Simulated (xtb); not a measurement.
xtb input (GFN1-xTB):

```bash
xtb mol.xyz --gfn 1 --sp --chrg 0 --uhf 0
```
mol.xyz:
```
11

C     -2.16335249     0.35232448    -0.16745076
C     -0.83891482    -0.25572937     0.22672213
O      0.20763316     0.52697495    -0.40079127
C      1.46238545     0.13430999    -0.16368511
O      1.79441211    -0.79772116     0.51464339
H     -2.29552188     0.33182348    -1.24973480
H     -2.97706993    -0.21379682     0.28890079
H     -2.23354794     1.38701309     0.16977300
H     -0.68235599    -0.23859572     1.30595256
H     -0.74407761    -1.28948927    -0.10777591
H      2.15550233     0.80358432    -0.69145009
```

Output:

```
           -------------------------------------------------
          |                Calculation Setup                |
           -------------------------------------------------

           -------------------------------------------------
          |                 G F N 1 - x T B                 |
           -------------------------------------------------

        Reference                      10.1021/acs.jctc.7b00118
      * Hamiltonian:
        H0-scaling (s, p, d)           1.850000    2.250000    2.000000
        zeta-weighting                 0.000000
      * Dispersion:
        s8                             2.400000
        a1                             0.630000
        a2                             5.000000
        s9                             0.000000
      * Repulsion:
        kExp                           1.500000
        rExp                           1.000000
      * Coulomb:
        alpha                          2.000000
        third order                    atomic
        anisotropic                    false
      * Halogen bond correction:
        rad-scale                      1.300000
        damping                        0.440000

          ...................................................
          :                      SETUP                      :
          :.................................................:
          :  # basis functions                  32          :
          :  # atomic orbitals                  32          :
          :  # shells                           22          :
          :  # electrons                        30          :
          :  # halogen bonds                     0          :
          :  max. iterations                   250          :
          :  Hamiltonian                  GFN1-xTB          :
          :  restarted?                      false          :
          :  GBSA solvation                  false          :
          :  PC potential                    false          :
          :  electronic temp.          300.0000000     K    :
          :  accuracy                    1.0000000          :
          :  -> integral cutoff          0.2500000E+02      :
          :  -> integral neglect         0.1000000E-07      :
          :  -> SCF convergence          0.1000000E-05 Eh   :
          :  -> wf. convergence          0.2000000E-04 e    :
          :  Broyden damping             0.4000000          :
          :  net charge                          0          :
          :  unpaired electrons                  0          :
          ...................................................

 iter      E             dE          RMSdq      gap      omega  full diag
   1    -19.0275957 -0.190276E+02  0.769E+00    7.18       0.0  T
   2    -19.1517149 -0.124119E+00  0.450E+00    5.42       1.0  T
   3    -19.1526762 -0.961323E-03  0.190E+00    5.94       1.0  T
   4    -19.1558017 -0.312550E-02  0.219E-01    5.58       1.0  T
   5    -19.1562336 -0.431876E-03  0.460E-02    5.69       1.0  T
   6    -19.1562473 -0.137404E-04  0.617E-03    5.67       4.9  T
   7    -19.1562478 -0.509317E-06  0.170E-03    5.68      17.8  T
   8    -19.1562478 -0.144171E-07  0.158E-04    5.68     190.5  T
   9    -19.1562478 -0.239925E-09  0.113E-04    5.68     265.9  T

   *** convergence criteria satisfied after 9 iterations ***

         #    Occupation            Energy/Eh            Energy/eV
      -------------------------------------------------------------
         1        2.0000           -0.8380433             -22.8043
       ...           ...                  ...                  ...
         9        2.0000           -0.5726658             -15.5830
        10        2.0000           -0.5507978             -14.9880
        11        2.0000           -0.5324789             -14.4895
        12        2.0000           -0.5303301             -14.4310
        13        2.0000           -0.5119816             -13.9317
        14        2.0000           -0.4898157             -13.3286
        15        2.0000           -0.4743554             -12.9079 (HOMO)
        16                         -0.2657317              -7.2309 (LUMO)
        17                         -0.1414507              -3.8491
        18                         -0.1285481              -3.4980
        19                         -0.1168230              -3.1789
        20                         -0.0930006              -2.5307
       ...                                ...                  ...
        32                          0.7221250              19.6500
      -------------------------------------------------------------
                  HL-Gap            0.2086237 Eh            5.6769 eV
             Fermi-level           -0.3700436 Eh          -10.0694 eV

 SCC (total)                   0 d,  0 h,  0 min,  0.015 sec
 SCC setup                      ...        0 min,  0.000 sec (  1.818%)
 Dispersion                     ...        0 min,  0.000 sec (  0.852%)
 classical contributions        ...        0 min,  0.000 sec (  0.596%)
 integral evaluation            ...        0 min,  0.004 sec ( 24.764%)
 iterations                     ...        0 min,  0.004 sec ( 24.253%)
 molecular gradient             ...        0 min,  0.007 sec ( 44.981%)
 printout                       ...        0 min,  0.000 sec (  2.483%)

         :::::::::::::::::::::::::::::::::::::::::::::::::::::
         ::                     SUMMARY                     ::
         :::::::::::::::::::::::::::::::::::::::::::::::::::::
         :: total energy             -18.983939515028 Eh    ::
         :: gradient norm              0.020681769925 Eh/a0 ::
         :: HOMO-LUMO gap              5.676939034551 eV    ::
         ::.................................................::
         :: SCC energy               -19.156247844898 Eh    ::
         :: -> electrostatic           0.084320089260 Eh    ::
         :: repulsion energy           0.175163733669 Eh    ::
         :: dispersion energy         -0.002855403798 Eh    ::
         :: halogen bond corr.         0.000000000000 Eh    ::
         :: add. restraining           0.000000000000 Eh    ::
         :: total charge               0.000000000000 e     ::
         :::::::::::::::::::::::::::::::::::::::::::::::::::::

           -------------------------------------------------
          |                Property Printout                |
           -------------------------------------------------

    * Orbital Energies and Occupations

         #    Occupation            Energy/Eh            Energy/eV
      -------------------------------------------------------------
         1        2.0000           -0.8380433             -22.8043
       ...           ...                  ...                  ...
         3        2.0000           -0.7247861             -19.7224
         4        2.0000           -0.6592924             -17.9403
         5        2.0000           -0.6578847             -17.9020
         6        2.0000           -0.6402902             -17.4232
         7        2.0000           -0.6294303             -17.1277
         8        2.0000           -0.6018552             -16.3773
         9        2.0000           -0.5726658             -15.5830
        10        2.0000           -0.5507978             -14.9880
        11        2.0000           -0.5324789             -14.4895
        12        2.0000           -0.5303301             -14.4310
        13        2.0000           -0.5119816             -13.9317
        14        2.0000           -0.4898157             -13.3286
        15        2.0000           -0.4743554             -12.9079 (HOMO)
        16                         -0.2657317              -7.2309 (LUMO)
        17                         -0.1414507              -3.8491
Note: The following floating-point exceptions are signalling: IEEE_DENORMAL
normal termination of xtb
        18                         -0.1285481              -3.4980
        19                         -0.1168230              -3.1789
        20                         -0.0930006              -2.5307
        21                         -0.0760918              -2.0706
        22                         -0.0604888              -1.6460
        23                          0.0098560               0.2682
        24                          0.1040329               2.8309
        25                          0.1939891               5.2787
        26                          0.2218849               6.0378
       ...                                ...                  ...
        32                          0.7221250              19.6500
      -------------------------------------------------------------
                  HL-Gap            0.2086237 Eh            5.6769 eV
             Fermi-level           -0.3700436 Eh          -10.0694 eV

  Mulliken/CM5 charges         n(s)   n(p)   n(d)
     1C    -0.09365 -0.24131   1.008  3.085  0.000
     2C     0.20050  0.11559   0.999  2.800  0.000
     3O    -0.41503 -0.50398   1.693  4.722  0.000
     4C     0.57516  0.59038   0.964  2.461  0.000
     5O    -0.51467 -0.56976   1.719  4.796  0.000
     6H     0.04537  0.09912   0.955  0.000  0.000
     7H     0.03616  0.08783   0.964  0.000  0.000
     8H     0.04537  0.09912   0.955  0.000  0.000
     9H     0.04304  0.10828   0.957  0.000  0.000
    10H     0.04304  0.10828   0.957  0.000  0.000
    11H     0.03472  0.10645   0.965  0.000  0.000

Wiberg/Mayer (AO) data.
largest (>0.10) Wiberg bond orders for each atom

 ---------------------------------------------------------------------------
     #   Z sym  total        # sym  WBO       # sym  WBO       # sym  WBO
 ---------------------------------------------------------------------------
     1   6 C    3.995 --     2 C    1.023     7 H    0.986     6 H    0.985
                             8 H    0.985
     2   6 C    3.882 --     1 C    1.023     9 H    0.974    10 H    0.974
                             3 O    0.882
     3   8 O    2.207 --     4 C    1.130     2 C    0.882     5 O    0.150
     4   6 C    3.837 --     5 O    1.750     3 O    1.130    11 H    0.932
     5   8 O    1.973 --     4 C    1.750     3 O    0.150
     6   1 H    1.004 --     1 C    0.985
     7   1 H    1.003 --     1 C    0.986
     8   1 H    1.004 --     1 C    0.985
     9   1 H    1.011 --     2 C    0.974
    10   1 H    1.011 --     2 C    0.974
    11   1 H    1.011 --     4 C    0.932
 ---------------------------------------------------------------------------

Topologies differ in total number of bonds
Writing topology from bond orders to xtbtopo.mol

 dipole moment from electron density (au)
     X       Y       Z
  -0.8175   0.5319  -0.3597  total (Debye):    2.642

           -------------------------------------------------
          | TOTAL ENERGY              -18.983939515028 Eh   |
          | GRADIENT NORM               0.020681769925 Eh/α |
          | HOMO-LUMO GAP               5.676939034551 eV   |
           -------------------------------------------------

------------------------------------------------------------------------
------------------------------------------------------------------------
 total:
 SCF:
```
